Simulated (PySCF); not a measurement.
trans-W(CS)2(CO)4, C₆O₄S₂W (singlet state).
Bonds: W1–C2, W1–C4, W1–C6, W1–C8, W1–C10, W1–C12, C2–S3, C4–S5, C6–O7, C8–O9, C10–O11, C12–O13.

Method used: TDDFT CAM-B3LYP/def2-SVPD, vertical, gas phase, core orbitals frozen in the response, def2 core potentials past Kr in PySCF. Isolated species at its PBE0-D3(BJ)/def2-SVP geometry, gas phase. Spin–orbit coupling is left out.

Question: What does the calculation give for the low-lying excited states?

Answer: 

```
state  λ (nm)  E (eV)       f  symmetry  main configurations (H = HOMO, L = LUMO)
   S1   511.5    2.42  0.0000         –                        H-1/H→L/L+1 (≥96%)
   S2   490.2    2.53  0.0000         –                        H-1/H→L/L+1 (≥84%)
   S3   483.6    2.56  0.0000         –                        H-1/H→L/L+1 (≥83%)
   S4   397.8    3.12  0.0024        Eu                           H-2→L/L+1 (97%)
   S5   397.8    3.12  0.0024        Eu                           H-2→L/L+1 (97%)
   S6   330.6    3.75  0.0000         –                             H-2→L+2 (83%)
   S7   326.9    3.79  0.0048        Eu            H-1/H→L+2 (76%), H-2→L+4 (21%)
   S8   326.9    3.79  0.0047        Eu           H-1/H→L+2 (≥76%), H-2→L+3 (21%)
   S9   321.1    3.86  0.0000         –        H-1/H→L+3 (≥49%), H-1/H→L+4 (≥47%)
```

Triplets, Tamm–Dancoff:

```json
{"state": "T1", "E (eV)": "2.21", "λ (nm)": "559.7", "main configurations (H = HOMO, L = LUMO)": "H-1/H→L/L+1 (≥95%)"}
{"state": "T2", "E (eV)": "2.32", "λ (nm)": "533.5", "main configurations (H = HOMO, L = LUMO)": "H-1/H→L/L+1 (≥83%)"}
{"state": "T3", "E (eV)": "2.33", "λ (nm)": "531.2", "main configurations (H = HOMO, L = LUMO)": "H-1/H→L/L+1 (≥83%)"}
```

The lowest singlet comes at 512 nm (234 kJ/mol) in the visible; it is dark (f under 0.0005); its leading configuration is HOMO-1/HOMO→LUMO/LUMO+1 (≥96%). The strongest level in the table is S7/S8 at 3.79 eV (327 nm, f = 0.0095 summed). S4/S5 and S7/S8 lie within about 0.01 eV of each other in each set; the point group D4h has degenerate representations, and within a degenerate level the listed configurations can mix freely. For S1 the Löwdin share of tungsten is 38% in HOMO and at most 11% in LUMO+1; for S7 the Löwdin share of tungsten is 38% in HOMO and at most 12% in LUMO+2. Weighted by f, the mean energy of these states is 3.56 eV. Orbital energies (eV): HOMO-3 -11.25, HOMO-2 -8.07, HOMO-1 -7.66, HOMO -7.66, LUMO -1.96, LUMO+1 -1.96, LUMO+2 -0.77. The listed states span 1.44 eV, and the widest gap between neighbours is 0.63 eV (S5 to S6). 5 computed singlets (S1 to S5) lie in the visible range (380 to 750 nm), the largest f among them at 398 nm, f = 0.0024; light of that wavelength is violet, and its complementary colour is yellow-green; a Tamm–Dancoff triplet lies at 560 nm, without intensity as long as spin–orbit coupling is left out. The vertical ionisation energy (ΔSCF) is 8.01 eV, 4.15 eV above S9. Symmetry labels in D4h follow from the direction of the transition dipole and are given only for states with f of 0.002 or more. Orbitals of the list HOMO-3 to LUMO+2 that lie within 0.01 eV of each other are written together with a slash and their weights summed (≥ marks a lower bound); for degenerate orbitals outside that list single weights are arbitrary. Singlets were solved by full linear response, triplets in the Tamm–Dancoff approximation. The highest level found (3.92 eV, f 0.0001 so far) is left out, since the window may have cut off a degenerate partner.

Cost: the TDDFT CAM-B3LYP/def2-SVPD run behind this (13 atoms in its input) took 11 min of wall time on one thread of Arm Neoverse V2, with a peak memory of 1.9 GiB. The host was shared with other jobs, which can slow a run.
